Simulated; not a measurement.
All-electron atom: Zr36+ in [He] 2s2.

Calculated with a radial shooting solver on a logarithmic mesh with Libxc functionals: scalar-relativistic Kohn-Sham, OLYP, spin-unpolarised, spherical densities, point nucleus.

Energy parts (eV):
part                       energy
total                  -53952.259
kinetic                 56253.700
electron-nucleus      -111920.031
Hartree                  2623.516
exchange-correlation     -909.443

Orbitals (lengths in bohr, moments of r in powers of bohr; r(max) is where P^2 peaks; r(90%) holds 90 % of the orbital's charge):
1s: occ. 2; eigenvalue (eV) -20854.58; r(max) 0.02409; r(90%) 0.0659
2s: occ. 2; eigenvalue (eV) -4931.928; r(max) 0.1311; r(90%) 0.232
2p: occ. 0; eigenvalue (eV) -4760.943; r(max) 0.1033; r(90%) 0.209
3s: occ. 0; eigenvalue (eV) -2141.666; r(max) 0.3392; r(90%) 0.511

The highest occupied level is 2s at -4931.9 eV. For comparison, the ionisation energy in NIST's Atomic Spectra Database is 4991 eV (semi-empirical). In exact Kohn-Sham theory the highest level is minus the ionisation energy, but local and semilocal functionals leave it too shallow, through self-interaction and a potential that decays too fast; potentials with the right tail come closer. Summed over all electrons, <r^2> = 0.05739 bohr^2, which gives a Langevin (diamagnetic) susceptibility term of -0.0455 x 10^-6 cm^3/mol.

The run behind this took 0.03 s on one thread (processor not recorded).
